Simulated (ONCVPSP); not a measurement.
Pseudopotential generation for Pt (Z = 78): ONCV, LDA (Perdew-Wang 92), fully relativistic.

```
Element                 : Pt (Z = 78)
Generator               : ONCVPSP 4.0.1
Type                    : optimised norm-conserving Vanderbilt (ONCV)
Functional              : LDA (Perdew-Wang 92)
Relativity              : fully relativistic
Frozen core             : [Kr] 4d10 4f14 5s2
Valence charge          : 16
Reference configuration : 5p6 5d9 (charge +1)
Partial waves           : s scattering state at 0.06 Ha: rc 1.85 bohr, ncon 3, nbas 7, qcut 2.8 1/bohr, 2 projectors, debl 0.6 Ha; 5p: rc 1.05 bohr, ncon 4, nbas 8, qcut 6.8 1/bohr, 1 projector; 5d: rc 2.15 bohr, ncon 5, nbas 10, qcut 8.6 1/bohr, 2 projectors, debl 0.5 Ha
Local potential         : polynomial inside 0.75 bohr (lpopt 5, dvloc0 -1 Ha)
Core correction         : Teter function, fcfact 3, rcfact 1.3
```

Open shells are filled in proportion to 2j + 1.

In the s channel the program set the typed energies aside and used 0.050, 0.650 Ha. In the d channel the program set the typed energies aside and used -0.517, 0.250 Ha (j = l + 1/2; the other j can differ).

All-electron outer shells of the reference configuration (LDA (PZ), scalar-relativistic, ld1.x):

| shell | level (eV) | outermost node (bohr) | outermost maximum (bohr) |
| --- | --- | --- | --- |
| 5p | -64.62 | 0.53 | 0.98 |
| 5d | -14.59 | 0.57 | 1.26 |

**Question.** Estimate the cutoffs (Ha) at which the residual kinetic energy of the hardest occupied pseudo-wave falls to 1 and 0.1 mHa per electron.

**Answer.** 168 Ha and 195 Ha.

**Question.** What does a ghost test show?

**Answer.** Ghosts flagged at negative energy: s at -558.8 eV, s at -59.5 eV, p3/2 at -130.1 eV, p1/2 at -71.4 eV (a further GHOST(-) flag falls on a real empty level of the atom); no localised positive-energy state flagged. A true bound ghost makes a file unfit for plane-wave use.

**Question.** Which valence shell sets the plane-wave cutoff?

**Answer.** 5p: 168 Ha for 1 mHa per electron, against 20 Ha for 5d.

Its largest configuration-test error is +1.7 meV (5p6 5d7). 2 of 4 tests not solved or not reliable.

Run time: the ONCVPSP run behind this took 6.2 s (wall time) on one thread (processor not recorded). The command was `oncvpspr.x < Pt.dat > Pt.out`.
